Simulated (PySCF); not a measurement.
H₂O₃S, SMILES [SH](=O)(=O)O. Atoms are numbered in the order given.

```xyz
6

O     -1.0935    -0.6938    -0.7500
S     -0.1904    -0.0114     0.1717
O     -0.0242     1.4477     0.2243
O      1.3128    -0.6805     0.0031
H     -0.4506    -0.4820     1.4525
H      1.9365     0.0778    -0.0186
```

The structure is a stationary point at PBE-D3(BJ)/def2-SVP. Other conformers were not sampled.

These are B3LYP/def2-TZVPD in PySCF values and carry that method's errors.

Mulliken values depend strongly on the basis, most of all with diffuse functions as here. ESP charges are fitted to the potential on shells at 1.4 to 2.0 van der Waals radii. Atomic charges (e):

```csv
atom,meta-Löwdin,IAO,ESP fit,Mulliken
O1,-0.76,-0.85,-0.38,-0.49
S2,1.88,(withheld),0.79,1.00
O3,-0.79,-0.87,-0.45,-0.53
O4,-0.68,(withheld),-0.49,-0.46
H5,-0.01,-0.01,0.11,0.14
H6,0.37,(withheld),0.41,0.34
```

**Question.** Complete the blanks. (Estimate from the structure and the level; the computed values follow.)

**Answer.** 
- S2, IAO: 2.08
- O4, IAO: -0.74
- H6, IAO: 0.39
